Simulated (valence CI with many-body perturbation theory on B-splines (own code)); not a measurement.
# Hyperfine factors and g values of Db XXXIV

Computed by configuration interaction combined with many-body perturbation theory (CI+MBPT): four valence electrons over a frozen Dirac-Fock core [Xe] 4f14, a basis of 7 s, 7 p, 8 d, 6 f, 4 g, 1 h functions for each j, with the one-electron correlation potential Σ1 (screened to all orders), the two-electron term Σ2, the three-electron term Σ3, Breit, model QED; selected single and double excitations, second order for the rest, scaled by the run's own slope (own B-spline code, finite nucleus).

No measured spectrum was set against this ion. As an estimate, large intervals hold to a few tenths of a per cent, small ones and those within an open d or f shell to about a per cent. Excitations out of the core, of the other parity, are not computed and may begin above about 112 eV (a cautious bound); beyond it only levels of the ground parity were kept, without lifetimes.

A/g_I is the dipole constant over the nuclear g factor μ/I (μ in nuclear magnetons, uniformly magnetised nucleus), B/Q the quadrupole constant per barn. Both hold the static response of the core; the bare values leave it out. Large factors of s and p1/2 electrons are usually good to 5 to 10 %; those of open d and f shells near neutrality can be off by tens of per cent, and small factors of p3/2, d and f electrons come from cancelling terms and can be off by a factor of two or in sign, in half-filled shells by more. B is blank for J = 1/2, where it vanishes, and for nearly pure S terms. Energies count from the lowest level. Levels with J = 0 are left out.

Levels are named by their leading jj configuration (3d3/2^4 stands for four electrons in 3d with j = 3/2), which in mixed levels can hold well under half, so a name can repeat and another be missing. Letters in brackets count levels of one name in rising energy.

```csv
Level,E (cm⁻¹),g,A/g_I (MHz),A/g_I bare,B/Q (MHz/b),B/Q bare
(5d3/2^3 5d5/2) J=1,190810,1.498,-6890,-3040,4730,4160
(5d3/2^3 5d5/2) J=4,221280,1.061,14600,15900,-1110,-1880
(5d3/2^3 5d5/2) J=2,226760,1.190,8510,10600,19700,18000
(5d3/2^3 5d5/2) J=3,233880,1.107,12700,14300,15200,13700
(5d3/2^2 5d5/2^2) J=2 [a],402380,1.324,38.4,2480,9810,9040
(5d3/2^2 5d5/2^2) J=4 [a],411630,1.143,10700,12500,-8990,-8750
(5d3/2^2 5d5/2^2) J=3 [a],413880,1.194,7610,9570,2850,2530
(5d3/2^2 5d5/2^2) J=5,425130,1.087,12900,14200,14100,12600
(5d3/2^2 5d5/2^2) J=1,434250,1.051,16000,17500,3110,2700
(5d3/2^2 5d5/2^2) J=6,434270,1.072,14000,15300,18000,16100
(5d3/2^2 5d5/2^2) J=3 [b],441420,1.056,15300,16700,3060,2770
(5d3/2^2 5d5/2^2) J=4 [b],445340,1.036,15400,16400,-2850,-2300
(5d3/2^2 5d5/2^2) J=2 [b],447420,1.073,13800,15100,9120,8310
(5d3/2^2 5d5/2^2) J=2 [c],476200,0.972,19400,20200,-3580,-3460
(5d3/2^2 5d5/2^2) J=4 [c],486960,1.179,8890,10900,27800,25300
(5d3/2^2 5d5/2^2) J=2 [d],515300,1.096,13400,15000,-11600,-10400
(5d3/2 5d5/2^3) J=4 [a],624090,1.181,8040,9870,-18500,-17100
(5d3/2 5d5/2^3) J=3 [a],625910,1.225,5020,6920,3310,3360
(5d3/2 5d5/2^3) J=1 [a],637220,1.043,12700,13200,6010,5190
(5d3/2 5d5/2^3) J=5,642920,1.140,10500,12200,-11600,-10700
(5d3/2 5d5/2^3) J=6,645830,1.089,12700,14000,23500,21800
(5d3/2 5d5/2^3) J=2 [a],659090,1.061,14800,16200,12800,11300
(5d3/2 5d5/2^3) J=3 [b],664280,1.089,12800,14200,4360,4530
(5d3/2 5d5/2^3) J=1 [b],694880,1.397,-1050,2450,-11700,-10500
(5d3/2 5d5/2^3) J=3 [c],696580,1.061,14300,15400,22500,20200
(5d3/2 5d5/2^3) J=4 [b],699590,1.055,14500,15600,22700,21000
(5d3/2 5d5/2^3) J=2 [b],705500,1.122,11500,13100,-30400,-27600
(5d5/2^4) J=4,860440,1.173,8140,9850,-18800,-16900
(5d5/2^4) J=2,880410,1.138,8900,10200,13900,12500
```

Timing: the calculation behind this took 94 s (wall time) on one thread of Intel Xeon at 2.3 GHz. The host was shared with other jobs, which can slow a run.
